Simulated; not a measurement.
Neutral xenon, configuration [Xe] (the NIST ground configuration). Calculated with a radial shooting solver on a logarithmic mesh with Libxc functionals: Dirac Kohn-Sham, PBEsol, spin-unpolarised, spherical densities, point nucleus.

Unscreened Slater integrals over Kohn-Sham orbitals (eV). Large and small components are both included.

| integral | value |
|---|---|
| F0(5p3/2,5p3/2) | 10.478 |
| F2(5p3/2,5p3/2) | 5.5355 |
| F0(5p3/2,5p1/2) | 10.743 |
| G2(5p3/2,5p1/2) | 5.6513 |
| F0(5p3/2,5s1/2) | 11.575 |
| G1(5p3/2,5s1/2) | 7.3963 |
| F0(5p3/2,4d5/2) | 13.350 |
| F2(5p3/2,4d5/2) | 3.4404 |
| G1(5p3/2,4d5/2) | 0.99979 |
| G3(5p3/2,4d5/2) | 0.93579 |
| F0(5p1/2,5p1/2) | 11.033 |
| F0(5p1/2,5s1/2) | 11.951 |
| G1(5p1/2,5s1/2) | 7.9343 |
| F0(5p1/2,4d5/2) | 13.975 |
| G3(5p1/2,4d5/2) | 1.0915 |
| F0(5s1/2,5s1/2) | 13.175 |
| F0(5s1/2,4d5/2) | 16.215 |
| G2(5s1/2,4d5/2) | 1.9050 |
| F0(4d5/2,4d5/2) | 27.841 |
| F2(4d5/2,4d5/2) | 14.101 |
| F4(4d5/2,4d5/2) | 9.3708 |

Timing: the run behind this took 0.16 s of wall time on one thread (processor not recorded).
